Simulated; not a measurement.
Series: Si29H36, surface. All species are isolated molecules in the gas phase. Each species was relaxed from one start; no search for lower structures was made at this level. All members: neutral, multiplicity 1. Level: B3LYP-D3(BJ)/def2-SVP // PBE-D3(BJ)/def2-SVP, beside PBE-D3(BJ)/def2-SVP at the same geometries. B3LYP has the VWN-RPA correlation part, as in Gaussian.

| species | HOMO–LUMO gap, PBE (eV) | HOMO–LUMO gap, B3LYP-D3(BJ) (eV) |
|---|---|---|
| Si29H34S (one Si=S double bond) | 1.92 | 3.24 |
| Si29H34O (one Si=O double bond) | 2.50 | 4.01 |
| Si29H35-NH2 | 3.27 | 4.80 |
| Si29H35-SH | 3.35 | 4.80 |
| Si29H35-F | 3.63 | 5.06 |
| Si29H35-vinyl | 3.70 | withheld |

Task: Fit y = a + b·x, y being the HOMO–LUMO gap at the first level, to the 5 complete rows by least squares, with x = the PBE value in eV. Give a, b and the rms residual, and predict the withheld value.

Result: Means of the 5 rows: x̄ = 2.934, ȳ = 4.382 eV. Σ(x − x̄)² = 1.9869 and Σ(x − x̄)(y − ȳ) = 2.1057, so b = 1.060 and a = ȳ − b·x̄ = 1.272 eV. The rms residual is 0.064 eV. At x = 3.7 the line gives 5.19 eV, outside the range of the fitted rows. The run for Si29H35-vinyl gave 5.09 eV, so the line is off by 0.10 eV, within twice the rms residual.

Codes: unnamed code.
